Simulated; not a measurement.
Q: Isoelectronic series with 15 electrons, all held in the configuration [Ne] 3s2 3p3, which need not be the ground one along the series. All-electron calculation, scalar-relativistic Kohn-Sham, BLYP, spin-unpolarised, spherical densities, finite nucleus; Fermi nuclear charge, rms radius of each element as measured or else 0.836 A^(1/3) + 0.57 fm. Program: a radial shooting solver on a logarithmic mesh with Libxc functionals. Total energies (hartree) and orbital eigenvalues (eV) (* marks an orbital that is empty in some or all of the ions):

ion    E (hartree)        3d*         3p         3s
Bi68+  -15902.5325  -7608.122  -8132.478  -8807.210
Po69+  -16342.6197  -7828.316  -8370.924  -9079.248
At70+  -16790.7499  -8051.753  -8613.220  -9356.862
Rn71+  -17246.5003  -8278.445  -8859.400  -9639.894
Fr72+  -17710.7646  -8508.390  -9109.477  -9928.816
Ra73+  -18183.2838  -8741.600  -9363.484  -10223.55
Ac74+  -18664.5161  -8978.076  -9621.440  -10524.37
Th75+  -19153.8090  -9217.838  -9883.387  -10831.00
Pa76+  -19652.6101  -9460.874  -10149.33  -11144.21
U77+   -20159.3769  -9707.214  -10419.32  -11463.28
Np78+  -20676.4511  -9956.838  -10693.36  -11789.45
Pu79+  -21201.5557  -10209.78  -10971.51  -12121.61
Am80+  -21736.8411  -10466.03  -11253.77  -12460.93
Cm81+  -22282.4637  -10725.60  -11540.17  -12807.56
Bk82+  -22837.4976  -10988.49  -11830.76  -13161.07
Cf83+  -23402.4685  -11254.73  -12125.56  -13521.81
Es84+  -23977.9619  -11524.31  -12424.61  -13890.14
Fm85+  -24563.8156  -11797.24  -12727.93  -14266.07

Estimate the row of Md86+.

A: E (hartree) -25160.7735; 3d* -12073.52; 3p -13035.56; 3s -14650.05.

Timing: 19 timed runs behind this needed 0.06 s of wall time each, on one thread (processor not recorded).
